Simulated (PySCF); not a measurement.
Unknown compound

Molecular formula: C$_{4}$H$_{8}$O$_{3}$Si. Simulated spectra:

¹H NMR (600 MHz, computed): δ 5.30 (br s, 1H), 5.01 (t, 2H), 2.64 (s, 3H), 2.39 (t, 2H).

¹³C{¹H} NMR (computed): δ 217.5 (C), 205.4 (C), 39.0 (CH2), 27.7 (CH3).

Method: geometry: GFN2-xTB, σ from GIAO-PBE0/pcSseg-1, in PySCF 2.14.0 with density-fitted response routines (no solvent model, fast rotation and ring inversion assumed for equivalent nuclei, one computed conformer, non-relativistic).

Referencing at the same level of theory: TMS for ¹H, ¹³C.

Question: Which candidate is it?
A. C=C(OC)C(=O)O[SiH3]
B. CC(=O)O[SiH2]C(C)=O
C. C=C[SiH2]OCC(=O)O
D. CC(=O)C(=O)C[SiH2]O
E. CC(=O)C(=O)CO[SiH3]

Answer: D. 

- Rings plus π bonds: 2 (no ring in the answer).
- 4 carbon signals for 4 carbons: no two carbons are equivalent.
- Carbon types of the structure: 2 × C, 1 × CH2, 1 × CH3, leaving 3 H on heteroatoms.
- δC 217.5, 205.4: ketone carbonyl carbon; the double bond to the heteroatom, with no lone-pair donor beside it, deshields it most.
- δC 27.7: methyl carbon α to a carbonyl; the adjacent C=O deshields it moderately.
- δH 5.30: hydrogen on an oxygen bonded to Si; exchangeable; this is the value without hydrogen bonding to other molecules.
- δH 2.64: hydrogen on a methyl carbon α to a carbonyl; α to C=O.
- δH 2.39: hydrogen on an sp3 CH2 bonded to Si, α to a carbonyl; α to C=O.

The others: C=C(OC)C(=O)O[SiH3] would give 4 signals for carbon-bound and other non-exchanging H, not 3; C=C[SiH2]OCC(=O)O would give 5 signals for carbon-bound and other non-exchanging H, not 3; CC(=O)C(=O)CO[SiH3] has carbons computed at 204.3, 199.8, 72.1, 27.9; CC(=O)O[SiH2]C(C)=O has carbons computed at 241.4, 178.7, 41.8, 23.8, with a different DEPT pattern.

OH/NH shifts are gas-phase values; hydrogen bonding in solution moves them, usually downfield. Shifts are as computed. Against solution values, carbons near 30 ppm lie about +3 ppm off and those near 130 ppm about +5 ppm. Of 1309 compounds with measured shifts, 239 miss one by over three times the rms of a fit or turn the order of signals round; such compounds aren't used in these exercises. Multiplicities follow the n + 1 count of equivalent neighbours, as no J values were calculated; m marks all less simple cases, F and P coupling included.

Timing: 5 timed runs behind this (PBE0/pcSseg-1 NMR shielding; inputs of 16 atoms) took 34 to 58 s of wall time each (median 52 s), on one thread of Arm Neoverse N1 or Arm Neoverse V1. The hosts were shared, so the times are rough.
